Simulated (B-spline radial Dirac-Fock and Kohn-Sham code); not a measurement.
**Form factor and incoherent scattering function of Hs²⁺**

System: Hs²⁺, configuration 1s2 2s2 2p6 3s2 3p6 3d10 4s2 4p6 4d10 4f14 5s2 5p6 5d10 5f14 6s2 6p6 6d5 7s1 (predicted ground configuration).

The computed values come from a radial finite-basis atomic code: configuration-average Dirac-Fock orbitals. f₀ is the Fourier transform of the spherical electron density, S the Waller-Hartree incoherent function, and s = sin θ/λ. The electron scattering factor follows from the Mott-Bethe formula f_e = 0.023934 Å⁻¹·(Z − f₀)/s².

| s (Å⁻¹) | f₀ | S | f_e (Å) |
| --- | --- | --- | --- |
| 0 | 106.000 | 0.000 | – |
| 0.05 | 104.887 | 1.252 | 29.802 |
| 0.1 | 101.834 | 4.225 | 14.757 |
| 0.15 | 97.513 | 7.634 | 11.155 |
| 0.2 | 92.614 | 10.922 | 9.206 |
| 0.25 | 87.618 | 14.041 | 7.805 |
| 0.3 | 82.778 | 16.989 | 6.707 |
| 0.35 | 78.203 | 19.758 | 5.822 |
| 0.4 | 73.929 | 22.372 | 5.097 |
| 0.45 | 69.968 | 24.860 | 4.495 |
| 0.5 | 66.313 | 27.233 | 3.991 |
| 0.6 | 59.874 | 31.633 | 3.200 |
| 0.7 | 54.464 | 35.618 | 2.615 |
| 0.8 | 49.914 | 39.298 | 2.172 |
| 0.9 | 46.064 | 42.726 | 1.830 |
| 1 | 42.778 | 45.909 | 1.561 |
| 1.1 | 39.938 | 48.869 | 1.346 |
| 1.2 | 37.446 | 51.641 | 1.173 |
| 1.4 | 33.194 | 56.696 | 0.913 |
| 1.6 | 29.565 | 61.042 | 0.733 |
| 1.8 | 26.343 | 64.631 | 0.603 |
| 2 | 23.478 | 67.595 | 0.506 |
| 2.5 | 17.997 | 73.493 | 0.345 |
| 3 | 14.765 | 78.411 | 0.248 |
| 3.5 | 12.872 | 82.621 | 0.186 |
| 4 | 11.453 | 86.049 | 0.144 |
| 5 | 8.890 | 90.877 | 0.095 |
| 6 | 6.880 | 94.087 | 0.067 |

f₀ starts at the number of electrons, 106, and has fallen to half at s ≈ 0.73 Å⁻¹. The sum of ⟨r²⟩ over the electrons is 61.84 bohr². For an ion f_e diverges as s goes to zero, because of the net charge.
